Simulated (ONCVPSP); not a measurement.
**nobelium: one change to an ONCV potential, before and after**

```json
{
  "Element": "nobelium (No)",
  "Generator": "ONCVPSP 4.0.1",
  "Type": "optimised norm-conserving Vanderbilt (ONCV)",
  "Functional": "PBE",
  "Relativity": "scalar-relativistic",
  "Frozen core": "[Xe] 4f14 5d10 6s2",
  "Valence charge": "22",
  "Reference configuration": "5f14 6p6 7s2",
  "Partial waves": "7s: rc 2.60 bohr, ncon 5, nbas 9, qcut 2.8 1/bohr, 1 projector; 6p: rc 2.40 bohr, ncon 4, nbas 8, qcut 5.8 1/bohr, 2 projectors, debl 2.3 Ha; d scattering state at 0.14 Ha: rc 1.95 bohr, ncon 3, nbas 7, qcut 4.4 1/bohr, 2 projectors, debl 1.6 Ha; 5f: rc 1.25 bohr, ncon 4, nbas 8, qcut 12.4 1/bohr, local",
  "Local potential": "the f channel",
  "Core correction": "Teter function, fcfact 3.75, rcfact 1.2"
}
```

In the d channel the program set the typed energies aside and used 0.050, 1.650 Ha.

All-electron outer shells of the reference configuration (PBE, scalar-relativistic, ld1.x):

```tsv
shell	level (eV)	outermost node (bohr)	outermost maximum (bohr)
6p	-25.60	0.73	1.35
5f	-5.78	0.36	0.79
7s	-4.13	1.45	3.12
```

Change: f: qcut 10.

Cutoffs: the cutoffs (Ha) at which the residual kinetic energy of the hardest occupied pseudo-wave falls to 1 and 0.1 mHa per electron; they do not see the model core or the augmentation charge, which bear on the density cutoff. Errors are all-electron minus pseudo energies relative to the spin-unpolarised reference configuration.

Question: How do hardness, ghosts and transferability respond?

Answer: The potential gets harder (67 Ha and 75 Ha → 148 Ha and 178 Ha); the bound ghosts move from p, s to s; the lowest positive-energy flag moves from d at 73.0 eV to p at 21.6 eV; of the 4 tests that both files solve, the error grows in 0 and shrinks in 1 by more than 15 % and 0.3 meV (median size 20.4 → 16.6 meV); the range in which the p phases agree narrows (upper end at the end of the scan → 0.7); the range in which the d phases agree widens (upper end 2.7 → 3.7).

```csv
quantity,base,changed
"cutoff, loose",67 Ha,148 Ha
"cutoff, tight",75 Ha,178 Ha
loose cutoff by channel,"s 5.5 Ha, p 6.9 Ha, f 67 Ha","s 5.5 Ha, p 6.9 Ha, f 148 Ha"
bound ghosts,"s, p",s
GHOST(+) flags under 300 eV,d at 73.0 eV,"p at 21.6 eV, d at 112.6 eV"
"error for 5f14 6p6 7s1, meV [ΔE 6.88 eV]",-4.5,-5.1
"error for 5f14 6p6 7s0, meV [ΔE 19.82 eV]",-21,-20
"error for 5f13 6p6 7s0, meV [ΔE 48.54 eV]",+178,+179
"error for 5f14 6p6 7s0 7p2, meV [ΔE 7.45 eV]",-20,-13
s: phases at 2.64 bohr within 0.05 rad from the reference energy up to (Ha; the scan ends near 5),0.7,1.3
p: phases at 2.44 bohr within 0.05 rad from the reference energy up to (Ha; the scan ends near 5),to the end of the scan,0.7
d: phases at 1.98 bohr within 0.05 rad from the reference energy up to (Ha; the scan ends near 5),2.7,3.7
f: phases at 1.27 bohr within 0.05 rad from the reference energy up to (Ha; the scan ends near 5),3.5,2.6
"rms error of d²Exc/dni dnj with the model core, mHa",2.54,2.64
```

 A true bound ghost makes a file unfit for plane-wave use even where its test errors are small: the radial tests pick states by their node count and pass the ghost by.

Of two timed runs behind this, the shorter needed 3.9 s of wall time and the longer 4.1 s, on one thread (processor not recorded).
